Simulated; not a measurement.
The gradient vanishes at this geometry of H5Si3 (charge -1).

```xyz
8

Si     0.9802    -0.6688    -0.1929
Si    -1.2432     0.0110     0.0038
Si     2.8288     0.4844     0.1379
H      0.9503    -2.1117    -0.6082
H     -2.2329    -1.0743    -0.3080
H     -1.6395     0.4910     1.3662
H     -1.6406     1.1417    -0.8947
H      1.9970     1.7267     0.4959
```
Charge -1, spin multiplicity 1.

Problem. Minimum or saddle, according to B3LYP (VWN5)-D3(BJ)/def2-TZVPD, restricted as run?

Solution. First-order saddle, 110i cm⁻¹. Modes (cm⁻¹): 110i, 107, 128, 376, 472, 496, 535, 582, 600, 779, 910, 943 (the lowest ones). The lowest imaginary mode moves mainly H5, H7, H6, H4, H8. Stepping along it and relaxing lowers the energy by 0.80 kcal/mol: the bonds are kept (that point against this one: another conformation, H–Si–Si–Si torsions 0/120° against 0/60/180°), and the point group is then Cs (minimum). The finite-difference Hessian keeps the D3 coordination weights fixed. Another start of this set ends 3.96 kcal/mol lower than the final point ([SiH-]1[SiH2][SiH2]1; Cs).
